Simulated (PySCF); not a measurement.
## Bonding in `C=Nc1ccccn1`

Species: C6H6N2.
Atom-mapped SMILES: `[CH2:1]=[N:2][c:3]1[cH:4][cH:5][cH:6][cH:7][n:8]1` (hydrogens: H9, H10 on C1; H11 on C4; H12 on C5; H13 on C6; H14 on C7)

Structure used (PBE0-D3(BJ)/def2-SVP), in Å, numbered top down from 1:
```xyz
14
C6H6N2 angstrom
C      2.9316    0.3727   -0.1032
N      2.0842   -0.4032   -0.6417
C      0.7253   -0.2536   -0.3064
C     -0.1449   -1.2782   -0.6994
C     -1.4941   -1.1653   -0.3837
C     -1.9303   -0.0323    0.2994
C     -0.9838    0.9374    0.6363
N      0.3053    0.8313    0.3449
H      2.6503    1.1516    0.6263
H      3.9900    0.2663   -0.3771
H      0.2630   -2.1330   -1.2405
H     -2.1985   -1.9491   -0.6728
H     -2.9807    0.1062    0.5626
H     -1.2920    1.8463    1.1666
```

Bond orders from the PBE0/pcSseg-1 density (PySCF). One conformer (not necessarily the lowest) at the PBE0-D3(BJ)/def2-SVP geometry, without solvent, vibrations or thermal averaging.

Where do the orders between heavy atoms depart from those drawn in the SMILES?

The largest departure is 0.155, at C3–C4 (drawn aromatic, 1.345), counting aromatic bonds as 1.5. The bonds drawn aromatic range from 1.34 to 1.51.

Set the Mayer orders of the bonds between heavy atoms beside their lengths.

```json
{"bond": "C1–N2", "drawn as": "double", "length (Å)": "1.269", "Mayer order": "1.897"}
{"bond": "N2–C3", "drawn as": "single", "length (Å)": "1.408", "Mayer order": "1.071"}
{"bond": "C3–C4", "drawn as": "aromatic", "length (Å)": "1.401", "Mayer order": "1.345"}
{"bond": "C4–C5", "drawn as": "aromatic", "length (Å)": "1.390", "Mayer order": "1.427"}
{"bond": "C5–C6", "drawn as": "aromatic", "length (Å)": "1.393", "Mayer order": "1.410"}
{"bond": "C6–C7", "drawn as": "aromatic", "length (Å)": "1.396", "Mayer order": "1.389"}
{"bond": "C7–N8", "drawn as": "aromatic", "length (Å)": "1.326", "Mayer order": "1.506"}
{"bond": "N8–C3", "drawn as": "aromatic", "length (Å)": "1.333", "Mayer order": "1.389"}
```

By pair of heavy elements: C–N: lowest N2–C3 (1.071, 1.408 Å), highest C1–N2 (1.897, 1.269 Å). C–C: lowest C3–C4 (1.345, 1.401 Å), highest C4–C5 (1.427, 1.390 Å).

And the bonds to hydrogen?

C–H: 0.92 to 0.97 (6 bonds).

Sum the orders of all bonds at each heavy atom with more than one neighbour and set the sums beside the valence in the SMILES.

C1 3.767 (drawn 4), N2 2.968 (drawn 3), C3 3.805 (drawn 4), C4 3.728 (drawn 4), C5 3.809 (drawn 4), C6 3.763 (drawn 4), C7 3.863 (drawn 4), N8 2.895 (drawn 3). Orders between atoms that aren't bonded are not in these sums.

Mayer orders depend on the basis set.

Run time: the PBE0/pcSseg-1 NMR shielding run behind this (14 atoms in its input) needed 16 s (wall time) on one thread (processor not recorded).
